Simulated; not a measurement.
Values are calculated unless marked as measured or tabulated.
Pu82+, 12 electrons, occupied as [Ne] 3s2.

Code: a radial shooting solver on a logarithmic mesh with Libxc functionals. Model: Dirac Kohn-Sham, relativistic LDA (MacDonald-Vosko exchange, VWN5 correlation), spin-unpolarised, spherical densities, finite nucleus; Fermi nuclear charge, rms radius 5.8948 fm.

Energy parts (Ry):
part                       energy
total                 -39961.0315
kinetic                52337.3934
electron-nucleus      -94662.8493
Hartree                 2625.0131
exchange-correlation    -260.5886

Orbitals (lengths in bohr, moments of r in powers of bohr; <r^-3> diverges for s and p1/2):
orbital  occ.  eigenvalue (Ry)  <r^-3>  small-component weight
1s1/2       2        -9503.799       -                1.33e-01
2s1/2       2        -2258.567       -                3.22e-02
2p1/2       2        -2211.898       -                3.22e-02
2p3/2       4        -1894.645   39100                2.73e-02
3s1/2       2        -924.8250       -                1.29e-02

The highest occupied level is 3s1/2 at -12582.9 eV. For comparison, the ionisation energy in NIST's Atomic Spectra Database is 12660 eV (theoretical). In exact Kohn-Sham theory the highest level is minus the ionisation energy; the functional's error, spin-orbit coupling or QED terms that a run lacks, the filling of open shells and the uncertainty of a tabulated value can all part the two. The density falls to 0.001 e/bohr^3 at r = 0.40 bohr. The electron density at the nucleus is 7.065e+06 e/bohr^3.

The calculation behind this took 0.04 s of wall time on one thread (processor not recorded).
